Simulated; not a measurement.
**Nudged elastic band run: ClF$_{4}$Ge**

The input (input.yaml):

```yaml
crystal:
  periodic: [false, false, false]
  atoms:
    - { symbol: Ge, position_ang: [0.000335, 0.0, -0.089071] }
    - { symbol: F, position_ang: [0.000243, 0.0, 1.620352] }
    - { symbol: F, position_ang: [1.609629, 0.0, -0.64944] }
    - { symbol: F, position_ang: [-0.804235, 1.393671, -0.649597] }
    - { symbol: F, position_ang: [-0.804235, -1.393671, -0.649597] }
    - { symbol: Cl, position_ang: [-0.000135, 0.0, 4.399152] }
magnetization:
  spin_polarized: true
  initial_magnetization: 1
basis:
  gaussian: { orbitals: def2-SVP }
hamiltonian:
  xc: b3lyp
  dispersion: d4
neb:
  order_check: false
  images: 7
  f_tol: 0.05
  max_iterations: 60
  final_atoms:
    - { symbol: Ge, position_ang: [0.19603026, -1.8e-07, 0.16082097] }
    - { symbol: F, position_ang: [1.28784973, 9.0e-08, 1.47816051] }
    - { symbol: F, position_ang: [1.12221706, -1.8e-07, -1.27373296] }
    - { symbol: F, position_ang: [-0.77169206, 1.40311168, 0.17075186] }
    - { symbol: F, position_ang: [-0.77169165, -1.40311132, 0.17075211] }
    - { symbol: Cl, position_ang: [-1.06111134, -9.0e-08, 3.27504651] }
  initial_path:
    images:
      - { positions_ang: [[0.000335, 0.0, -0.089071], [0.000243, 0.0, 1.620352], [1.609629, 0.0, -0.64944], [-0.804235, 1.393671, -0.649597], [-0.804235, -1.393671, -0.649597], [-0.000135, 0.0, 4.399152]] }
      - { positions_ang: [[0.00025052, 0.0, -0.06680329], [0.00018388, 0.0, 1.69776396], [1.60327034, 0.0, -0.62693197], [-0.80100266, 1.38797825, -0.62704683], [-0.80100266, -1.38797825, -0.62704683], [-9.743e-05, 0.0, 4.23186396]] }
      - { positions_ang: [[0.00016605, 0.0, -0.04453558], [0.00012476, 0.0, 1.77517592], [1.59691168, 0.0, -0.60442395], [-0.79777032, 1.3822855, -0.60449665], [-0.79777032, -1.3822855, -0.60449665], [-5.985e-05, 0.0, 4.06457592]] }
      - { positions_ang: [[8.157e-05, 0.0, -0.02226787], [6.563e-05, 0.0, 1.85258788], [1.59055302, 0.0, -0.58191592], [-0.79453798, 1.37659275, -0.58194648], [-0.79453798, -1.37659275, -0.58194648], [-2.228e-05, 0.0, 3.89728788]] }
      - { positions_ang: [[-2.9e-06, 0.0, -1.7e-07], [6.51e-06, 0.0, 1.92999983], [1.58419437, 0.0, -0.5594079], [-0.79130563, 1.3709, -0.5593963], [-0.79130563, -1.3709, -0.5593963], [1.53e-05, 0.0, 3.72999983]] }
      - { positions_ang: [[0.04900539, -5.0e-08, 0.04020512], [0.32196732, 2.0e-08, 1.81704], [1.46870004, -4.0e-08, -0.73798916], [-0.78640224, 1.37895292, -0.37685926], [-0.78640214, -1.37895283, -0.3768592], [-0.26526636, -2.0e-08, 3.6162615]] }
      - { positions_ang: [[0.09801368, -9.0e-08, 0.0804104], [0.64392812, 5.0e-08, 1.70408017], [1.35320571, -9.0e-08, -0.91657043], [-0.78149885, 1.38700584, -0.19432222], [-0.78149864, -1.38700566, -0.1943221], [-0.53054802, -4.0e-08, 3.50252317]] }
      - { positions_ang: [[0.14702197, -1.4e-07, 0.12061569], [0.96588892, 7.0e-08, 1.59112034], [1.23771138, -1.3e-07, -1.09515169], [-0.77659545, 1.39505876, -0.01178518], [-0.77659515, -1.39505849, -0.011785], [-0.79582968, -7.0e-08, 3.38878484]] }
      - { positions_ang: [[0.19603026, -1.8e-07, 0.16082097], [1.28784973, 9.0e-08, 1.47816051], [1.12221706, -1.8e-07, -1.27373296], [-0.77169206, 1.40311168, 0.17075186], [-0.77169165, -1.40311132, 0.17075211], [-1.06111134, -9.0e-08, 3.27504651]] }
```

Run as:

```bash
$ dft run input.yaml --threads 4 --pin off --max-ram 5120MiB --backend cpu --events-out ev --progress --plain --runs-dir out
```

Output, in part (warnings, iteration lines, the closing report on the highest movable image, with atoms numbered from 0):

```
NEB end point (image 0): max|allowed force component| = 2.053e-2 eV/Å (the criterion of neb.relax_end_points is 1.000e-2)
NEB end point (image 8): max|allowed force component| = 2.371e-2 eV/Å (the criterion of neb.relax_end_points is 1.000e-2)
NEB iter   1: max|band force component| = 7.262e0 eV/Å  barrier→ = 1.9153 eV  barrier← = 2.0131 eV  Δτ_max = 0.1983 Å  (710 SCF iters)
NEB iter   2: max|band force component| = 5.875e0 eV/Å  barrier→ = 1.2464 eV  barrier← = 1.3442 eV  Δτ_max = 0.1989 Å  (397 SCF iters)
NEB iter   3: max|band force component| = 2.677e0 eV/Å  barrier→ = 0.5234 eV  barrier← = 0.6211 eV  Δτ_max = 0.1902 Å  (430 SCF iters)
NEB iter   4: max|band force component| = 1.112e0 eV/Å  barrier→ = 0.2048 eV  barrier← = 0.3026 eV  Δτ_max = 0.1428 Å  (439 SCF iters)
NEB iter   5: max|band force component| = 6.037e-1 eV/Å  barrier→ = 0.0498 eV  barrier← = 0.1476 eV  Δτ_max = 0.0832 Å  (616 SCF iters)
NEB iter   6: max|band force component| = 1.018e0 eV/Å  barrier→ = 0.0000 eV  barrier← = 0.0978 eV  Δτ_max = 0.0418 Å  (568 SCF iters)
NEB iter   7: max|band force component| = 2.321e-1 eV/Å  barrier→ = -0.0022 eV  barrier← = 0.0955 eV  CI = image 1  Δτ_max = 0.0843 Å  (509 SCF iters)
NEB iter   8: max|band force component| = 2.251e-1 eV/Å  barrier→ = -0.0008 eV  barrier← = 0.0969 eV  CI = image 1  Δτ_max = 0.0602 Å  (592 SCF iters)
NEB iter   9: max|band force component| = 1.728e-1 eV/Å  barrier→ = -0.0003 eV  barrier← = 0.0975 eV  CI = image 1  Δτ_max = 0.0350 Å  (529 SCF iters)
NEB iter  10: max|band force component| = 2.984e-2 eV/Å  barrier→ = -0.0002 eV  barrier← = 0.0976 eV  CI = image 1  Δτ_max = 0.0000 Å  (1283 SCF iters)
Total energy: -79892.26658369 eV, -2935.9866440274 hartree
Atom 0 at     0.005603     0.000000    -0.092216 Å, force    -0.002880     0.000000    -0.003237 eV/Å
Atom 1 at     0.019678    -0.000000     1.616700 Å, force     0.001927     0.000000    -0.001382 eV/Å
Atom 2 at     1.610203     0.000000    -0.666138 Å, force     0.000665    -0.000000     0.000930 eV/Å
Atom 3 at    -0.803687     1.393553    -0.646537 Å, force     0.000499     0.000263     0.001410 eV/Å
Atom 4 at    -0.803687    -1.393553    -0.646537 Å, force     0.000499    -0.000263     0.001410 eV/Å
Atom 5 at    -0.026508    -0.000000     4.416526 Å, force    -0.000709    -0.000000     0.000868 eV/Å
Dipole moment:     0.000468    -0.000000    -0.071404 e Å
```

The forces met the threshold. The highest image is an end point: on this band no image between the ends rises above it.

Final band:

```
image  path coordinate (Å)  energy (kcal/mol)
    0                 0.00                0.0
    1                 0.04                0.0
    2                 0.40               -0.1
    3                 0.77               -0.3
    4                 1.13               -0.6
    5                 1.49               -1.0
    6                 1.85               -1.5
    7                 2.21               -2.0
    8                 2.58               -2.3
```

Run time: 6.9 min on 4 threads of Arm Neoverse V1, on a shared host, peak memory 0.47 GiB.
